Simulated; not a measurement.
A set of 12 reactions (atomization), with CCSD(T)/CBS values in kJ/mol:

| reaction | ΔE |
| --- | --- |
| `C1OCOCO1` → 3 C• + 6 H• + 3 O• | 4850.3 |
| `OC[SeH]` → C• + 4 H• + O• + Se• | 2329.4 |
| `[CH3][In]([F])[O][Si](O)(O)O` → C• + F• + 6 H• + In• + 4 O• + Si• | 5598.6 |
| `F[CH2][GeH2][SH]` → C• + F• + Ge• + 5 H• + S• | 2848.5 |
| `CC1(C)CCCC(C)(C)N1` → 9 C• + 19 H• + N• | 11760.3 |
| `CC(C)(C)[O][Cu-][OH2+]` → 4 C• + Cu• + 11 H• + 2 O• | 6773.5 |
| `S=C[SiH2]Br` → Br• + C• + 3 H• + S• + Si• | 2258.2 |
| `[CH3][Sb]1[NH]C[O]1` → 2 C• + 6 H• + N• + O• + Sb• | 3930.7 |
| `F[C]1(F)[AlH][Se]1` → Al• + C• + 2 F• + H• + Se• | 1926.7 |
| `CC(Cl)[SiH2]N` → 2 C• + Cl• + 8 H• + N• + Si• | 4588.1 |
| `BC(C)(F)Cl` → B• + 2 C• + Cl• + F• + 5 H• | 3652.0 |
| `CC#[N+][Cu-][SH]` → 2 C• + Cu• + 4 H• + N• + S• | 3376.7 |

Isolated molecules relaxed with PBE0-D4/def2-TZVP; ΔE leaves out vibrations. CCSD(T)/CBS adds triple-zeta CCSD(T) − MP2 to the extrapolated MP2 energy (def2 sets, frozen cores). This one scheme is used for every species, atoms too. Functionals use def2-TZVPP. B3LYP here is the variant with VWN-RPA as its local correlation; programs differ in this. Open shells (•) are unrestricted, without spin–orbit coupling. Spin–orbit coupling would lower the free atoms: a little for Al, B, C, Cl, F, O, S, Si; clearly for Br, Ge, Se; strongly for In. Elements past krypton have def2 core potentials. Bonds to Br, Cu, Ge, In, Sb, Se are less sure, by a few kJ/mol each and by 10 to 20 or more in all where they break to atoms, as the def2 sets lack core-valence functions. Scalar relativity is left out up to krypton. Each species was taken in one conformer, which may not be the lowest. Close contacts that the SMILES don't draw, and that count in the energies: O···In 2.38 Å in `[CH3][In]([F])[O][Si](O)(O)O`; Cl···B 2.08 Å in `BC(C)(F)Cl`.

(1) Give the mean, mean absolute and largest difference (level minus CCSD(T)/CBS, kJ/mol) for: PBE-D4, r2SCAN-D4, ωB97M-V, B2PLYP, PBE, r2SCAN, PBE0, B3LYP, MP2/def2-TZVPP, CCSD/def2-TZVPP, HF/def2-QZVPP, SCS-MP2/def2-QZVPP, MP2/CBS(def2), CCSD/CBS(def2). (Estimate.)

The largest T1 diagnostic in the set is 0.022, for Cu• (customary mark 0.045).

CCSD(T)/CBS is a level of theory with its own doubt, and the functionals carry their triple-zeta basis error, so these figures describe this set and don't rank the functionals.

Answers

(1) Computed: 
```tsv
level	mean	mean absolute	largest
PBE-D4	95.8	95.8	244.4
r2SCAN-D4	7.0	19.8	50.7
ωB97M-V	3.5	17.4	43.5
B2PLYP	-63.6	63.6	-136.2
PBE	68.0	71.7	162.7
r2SCAN	-0.1	18.7	-50.6
PBE0	-24.6	37.4	-159.5
B3LYP	-66.1	66.1	-177.8
MP2/def2-TZVPP	-38.1	41.1	-115.7
CCSD/def2-TZVPP	-200.4	200.4	-406.1
HF/def2-QZVPP	-1306.2	1306.2	-2995.2
SCS-MP2/def2-QZVPP	9.3	11.4	31.8
MP2/CBS(def2)	85.5	85.5	176.7
CCSD/CBS(def2)	-76.8	76.8	-154.3
```

Wall-clock times of runs on species here (6 to 29 atoms): PBE-D4/def2-TZVPP single point (12 runs), 1.5 to 39 s each on 2 to 4 threads, plus one NVIDIA H100 GPU for 3 of the runs; B97M-V/def2-TZVPP single point (7 runs), 3.9 to 23 s each on 2 to 4 threads, plus one NVIDIA H100 GPU for 2 of the runs; MP2/def2-QZVPP single point (10 runs), 5 to 54 s each on 2 to 4 threads, plus one NVIDIA H100 GPU for 3 of the runs; PBE0-D4/def2-TZVP vibrational analysis (6 runs), 61 s to 3 min each on 2 to 4 threads, plus one NVIDIA H100 GPU for one of the runs. They ran on various AMD EPYC and Arm Neoverse processors (where recorded). Some hosts and some GPUs were shared, so the times are rough. The program was a development build.
